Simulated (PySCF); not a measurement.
F₃Sn, doublet, geometry from GFN2-xTB (such geometries of metal compounds can be far from the true shape) (the spin is typed, not shown lowest) (core potentials on Sn).

Input for PySCF:
```python
from pyscf import gto, scf, dft

mol = gto.M(
    atom='''
Sn   -0.025325    0.045338    0.108720
F    -1.772595   -1.241490   -0.142447
F     0.032899    1.905935   -1.034413
F     1.880389   -0.916323    0.572862
''',
    basis='def2-svpd',
    ecp={'Sn': 'def2-svpd'},
    charge=0,
    spin=1,
    verbose=4,
)

mf = dft.UKS(mol)
mf.xc = 'wb97x'
mf.grids.atom_grid = (99, 590)
mf.grids.prune = None
mf.kernel()
```

### Question
What does this run give for the dipole moment, <S^2>, nuclear repulsion energy, HOMO energy, number of basis functions?

### Answer

- dipole moment: 1.66 D
- <S^2>: 0.771
- nuclear repulsion energy: 178.3070 Eh
- HOMO energy: -11.72 eV
- number of basis functions: 101

These values belong to the state on which the SCF converged, which isn't shown to be the lowest.
